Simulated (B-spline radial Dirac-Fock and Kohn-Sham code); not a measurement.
## Binding energies of At³²⁺

System: the At³²⁺ ion, configuration [Kr] 4d10 4f7; nuclear rms radius 5.5391 fm (A = 210).

The run's input, task.json:

```json
{"items": [{
  "Z": 85,
  "q": 32,
  "cfg": [[1, 0, 2], [2, 0, 2], [2, 1, 6], [3, 0, 2], [3, 1, 6], [3, 2, 10], [4, 0, 2], [4, 1, 6], [4, 2, 10], [4, 3, 7]],
  "A": 210,
  "rrms": 5.5391,
  "do": ["binding"]
}]}
```

Run with: `python xray_run.py task.json out`

Level of theory: relaxed Dirac-Fock hole states (ΔSCF) with Breit and QED corrections and a finite nucleus; a radial finite-basis atomic code. Correlation energy is missing from these numbers. Energies are counted from the vacuum level.

All terms are in eV, carry their sign (relaxation lowers the binding energy) and add up to the binding energy; ⟨r⟩ is the mean radius of the orbital in the initial state.

```csv
subshell,−ε (Koopmans),relaxation,Gaunt,retardation,self-energy,vacuum polarisation,binding energy,⟨r⟩ (bohr)
K (1s),97507.7,-77.28,-403.54,38.28,-249.59,55.88,96871.5,0.015
L1 (2s),18747.2,-38.69,-47.62,3.61,-38.78,8.26,18634.0,0.064
L2 (2p1/2),18041.8,-43.84,-80.73,8.23,-2.06,0.70,17924.1,0.052
L3 (2p3/2),15437.7,-39.23,-53.34,12.10,-3.39,-0.26,15353.6,0.061
M1 (3s),5480.3,-15.23,-9.53,0.71,-9.14,1.92,5449.1,0.165
M2 (3p1/2),5163.7,-16.43,-16.08,1.41,-0.72,0.18,5132.1,0.155
M3 (3p3/2),4565.8,-14.36,-10.37,2.45,-0.90,-0.07,4542.5,0.172
M4 (3d3/2),4058.0,-17.19,-7.35,0.70,0.58,-0.08,4034.7,0.149
M5 (3d5/2),3933.4,-16.45,-5.24,0.76,0.26,-0.08,3912.7,0.154
N1 (4s),2096.5,-3.06,-2.61,0.23,-2.56,0.54,2089.0,0.352
N2 (4p1/2),1955.2,-3.18,-4.26,0.40,-0.19,0.05,1948.0,0.350
N3 (4p3/2),1789.9,-2.57,-2.68,0.69,-0.25,-0.02,1785.1,0.379
N4 (4d3/2),1560.0,-2.79,-1.69,0.19,0.15,-0.02,1555.8,0.373
N5 (4d5/2),1527.5,-2.58,-1.14,0.21,0.06,-0.02,1524.0,0.382
"N6,7 (4f)",1243.2,-3.04,-0.18,0.03,0.10,-0.01,1240.1,0.364
```

For the deepest level, K (1s), the Breit terms make up -0.377 % of the binding energy, QED -0.200 % and orbital relaxation -0.080 %.

Spin-orbit splittings: 2p 2570.5 eV, 3p 589.6 eV, 3d 122.0 eV, 4p 162.9 eV, 4d 31.82 eV.

Going to the tabulated ground configuration of the next ion removes an electron from N6,7 (4f), computed at 1240.1 eV. NIST lists 1250 ± 60 eV as the ionisation energy of this species (theoretical), +9.89 eV from the computed value, within the stated uncertainty.
